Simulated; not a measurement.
The numbers below are computed, except where a source is named.
Q: Lv, 116 electrons, occupied as [Rn] 5f14 6d10 7s2 7p3 7d1 (a chosen configuration; the ground configuration is not known). Code: a radial shooting solver on a logarithmic mesh with Libxc functionals. Model: scalar-relativistic Kohn-Sham, PW91, spin-polarised, spherical densities, point nucleus; open shells are filled with parallel spins first (spin-orbit coupling, left out, can overturn this in heavy ions). Some entries of the table are withheld. Estimate them.

orbital  occ.  eigenvalue (hartree)  r(max) (bohr)  <r^2> (bohr^2)
1s up       1             -7888.677       0.004630       0.0001203
1s down     1             -7888.676       0.004630       0.0001203
2s up       1             -1638.143        0.03146        0.001745
2s down     1             -1638.142        0.03146        0.001745
2p up       3             -1179.951        0.03033        0.001944
2p down     3             -1179.950        0.03033        0.001944
3s up       1             -442.7988        0.09219         0.01152
3s down     1             -442.7981        0.09219         0.01152
3p up       3             -321.5854         0.1030         0.01457
3p down     3             -321.5848         0.1030         0.01457
3d up       5             -256.7397        0.08574         0.01255
3d down     5             -256.7391        0.08574         0.01255
4s up       1             -129.1944         0.2051         0.05151
4s down     1             -129.1935         0.2051         0.05151
4p up       3             -90.20779         0.2348         0.06802
4p down     3             -90.20689         0.2348         0.06802
4d up       5             -65.58476         0.2379         0.07356
4d down     5             -65.58382         0.2379         0.07356
4f up       7             -43.42724         0.1998         0.06586
4f down     7             -43.42635         0.1998         0.06586
5s up       1             -35.13277         0.4072          0.1961
5s down     1             -35.13107         0.4072          0.1961
5p up       3             -22.08231         0.4751          0.2725
5p down     3             -22.08076         0.4751          0.2725
5d up       5             -12.98358         0.5213          0.3460
5d down     5             -12.98165         0.5213          0.3460
6s up       1              -7.28527         0.7940          0.7754
6s down     1              -7.28088         0.7940          0.7754
5f up       7              -4.75196         0.5661          0.4734
5f down     7              -4.74933         0.5660          0.4733
6p up       3              -3.60100         0.9738           1.233
6p down     3              -3.59667         0.9740           1.230
6d up       5                   (1)          1.216           2.262
6d down     5                   (2)          1.213           2.208
7s up       1                   (3)          1.726           4.176
7s down     1                   (4)          1.707           4.059
7p up       3              -0.32312          2.449           9.245
7p down     0              -0.25199          2.422           9.119
7d up       1              -0.02708          5.375           68.69

A: 
(1) 6d up eigenvalue (hartree): -1.10848
(2) 6d down eigenvalue (hartree): -1.09286
(3) 7s up eigenvalue (hartree): -0.95912
(4) 7s down eigenvalue (hartree): -0.91318

Timing: the run behind this needed 1.1 s of wall time on one thread of Intel Xeon Platinum 8259CL. The host was shared with other jobs, which can slow a run.
